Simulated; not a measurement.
Trial structure: ZrH4, start shape: seesaw.

```xyz
5

Zr    -0.2100    -0.3637     0.0000
H     -0.2100    -0.3637     2.1000
H     -0.2100    -0.3637    -2.1000
H      1.8900    -0.3637     0.0000
H     -1.2600     1.4549     0.0000
```
Charge 0, spin multiplicity 1.

### Question
Describe the outcome of relaxing it with PBE/def2-TZVP with def2 ECPs, restricted.

### Answer
After 7 energy evaluations the energy has fallen by 56.2 kcal/mol and the intended bonds are there, in a shape that is tetrahedral. The end point (Td): minimum.

Final distances Zr1–H2 1.852 Å, Zr1–H3 1.852 Å, Zr1–H4 1.852 Å, Zr1–H5 1.852 Å; angles at Zr1 109, 109, 109, 109, 109, 109°.

Bonds are judged by distance (1.2 times the sum of covalent radii, 1.32 for bridging hydrogen, 1.5 where pieces are held stiffly; atoms across a flat four-ring of two O, N, S or halogen bridges, and doubly bridged s-block atoms, are not joined).

The first relaxation and Hessian took roughly 28 core-seconds.
